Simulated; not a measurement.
# Errors in the atomisation enthalpy at 298 K

8 molecules holding an element from Na to Cl; the atomisation enthalpy at 298 K in kJ/mol, computed less measured. Shapes, held fixed at every level: PBE0-D4/def2-TZVP. Flexible molecules stand in one conformer, not always the lowest. Thermal terms are harmonic and unscaled (PBE0-D4/def2-TZVP); the spin-orbit lowering of the free atoms is taken from their spectra. Programs: an electronic-structure code. Measured values: Active Thermochemical Tables, CRC Handbook of Chemistry and Physics, NIST-JANAF tables.

Levels: A = SPW92/def2-TZVPP; B = wB97X-V/def2-TZVPP; C = MP2/def2-SVP; D = CCSD(T)/def2-TZVPP.

```json
{"molecule": "Cl2 (chlorine)", "from tabulated heats": "243", "A": "+98", "B": "-5", "C": "-69", "D": "-29"}
{"molecule": "H2S2 (SMILES SS)", "from tabulated heats": "974", "A": "+183", "B": "+11", "C": "-138", "D": "-44"}
{"molecule": "SF6 (sulfur hexafluoride)", "from tabulated heats": "1974", "A": "+703", "B": "-1", "C": "-239", "D": "-115"}
{"molecule": "C2H2Cl4 (1,1,2,2-tetrachloroethane)", "from tabulated heats": "2504", "A": "+523", "B": "+7", "C": "-109", "D": "-94"}
{"molecule": "C2H3Cl3 (1,1,2-trichloroethane)", "from tabulated heats": "2603", "A": "+467", "B": "-1", "C": "-123", "D": "-91"}
{"molecule": "C2HCl5 (pentachloroethane)", "from tabulated heats": "2400", "A": "+580", "B": "+13", "C": "-90", "D": "-100"}
{"molecule": "C3H6S2 (1,3-dithiolane)", "from tabulated heats": "4003", "A": "+630", "B": "-3", "C": "-223", "D": "-140"}
{"molecule": "C4H10OS (diethyl sulfoxide)", "from tabulated heats": "5779", "A": "+889", "B": "-8", "C": "-339", "D": "-173"}
```

Task: Which level does best on this set, which worst, and which err to one side?

Result: 
| level | kind | mean error | mean absolute error | worst case |
| --- | --- | --- | --- | --- |
| SPW92/def2-TZVPP | LDA | +509.1 | 509.1 | C4H10OS |
| wB97X-V/def2-TZVPP | range-separated hybrid | +1.6 | 6.1 | C2HCl5 |
| MP2/def2-SVP | perturbation theory | -166.2 | 166.2 | C4H10OS |
| CCSD(T)/def2-TZVPP | coupled cluster or CI | -98.2 | 98.2 | C4H10OS |

On this set wB97X-V/def2-TZVPP has the smallest mean absolute error and SPW92/def2-TZVPP the largest. SPW92/def2-TZVPP is too high in 8 of 8; MP2/def2-SVP is too low in 8 of 8; CCSD(T)/def2-TZVPP is too low in 8 of 8. The heats of C2H2Cl4, C2H3Cl3 come from older tables and can be uncertain by 10 kJ/mol or more. The tabulated value of C2HCl5 is in doubt (older tables, estimates, or at odds with other calculations) and kept here. Over the 7 molecules whose values aren't doubted the mean absolute errors are A 499.0; B 5.1; C 177.1; D 98.0. Correlated wave functions converge slowly with the basis. The set is small.

Time and hardware: 40 timed runs behind this (inputs of 2 to 16 atoms) needed 0.2 s to 3.2 min of wall time each (median 7.3 s), on 2 to 4 threads of various AMD EPYC, Arm Neoverse and Intel Xeon processors, plus one NVIDIA H100 GPU for 10 of the runs. For example: CCSD(T)/def2-SVP single point (8 runs), 0.2 to 12 s each on 2 to 4 threads, plus one NVIDIA H100 GPU for 2 of the runs; PBE0-D4/def2-TZVP vibrational analysis (8 runs), 4.2 s to 3.2 min each on 2 to 4 threads, plus one NVIDIA H100 GPU for 2 of the runs. Launch command of the longest: `dft run in.yaml --threads 2 --pin off --events-out ev --progress --plain --max-ram 32768MiB --backend cuda --devices 0, --max-vram 18GiB`. The times give a sense of scale, and aren't a controlled comparison. The hosts and some GPUs were shared with other jobs. The program was a development build.
